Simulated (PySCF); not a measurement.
C$_{2}$H$_{5}$AlFN, singlet, geometry from GFN2-xTB (such geometries of metal compounds can be far from the true shape).

The PySCF input:
```python
from pyscf import gto, scf, solvent

mol = gto.Mole()
mol.atom = '''
    Al   -1.075807   -0.028832   -1.182424
    H    -1.329015   -1.250406   -2.079200
    H    -2.227025    0.595130   -0.352749
    F     0.081249    1.054930   -1.686691
    C     1.405170   -0.097168    2.416501
    C     0.615645   -0.441540    1.285086
    N    -0.019462   -0.745248    0.380274
    H     1.134322    0.905619    2.747513
    H     2.459822   -0.113051    2.141100
    H     1.227487   -0.807864    3.223631
'''
mol.basis = '6-31g'
mol.charge = 0
mol.spin = 0
mol.verbose = 4
mol.build()

mf = scf.RHF(mol)
mf = mf.PCM()
mf.with_solvent.method = 'IEF-PCM'
mf.with_solvent.eps = 35.688
mf.kernel()
```

### Question
Predict the total energy from HF/6-31G, IEF-PCM(acetonitrile) (PySCF).

### Answer
-474.4322 Eh

### Question
Give the nuclear repulsion energy at the level HF/6-31G, IEF-PCM(acetonitrile).

### Answer
196.6228 Eh

### Question
What Mulliken (on the basis functions themselves) charges in atom order does HF/6-31G, IEF-PCM(acetonitrile) give?

### Answer
Al1 1.32, H2 -0.37, H3 -0.38, F4 -0.71, C5 -0.51, C6 0.42, N7 -0.60, H8 0.28, H9 0.28, H10 0.28

### Question
What number of basis functions does HF/6-31G, IEF-PCM(acetonitrile) give?

### Answer
59
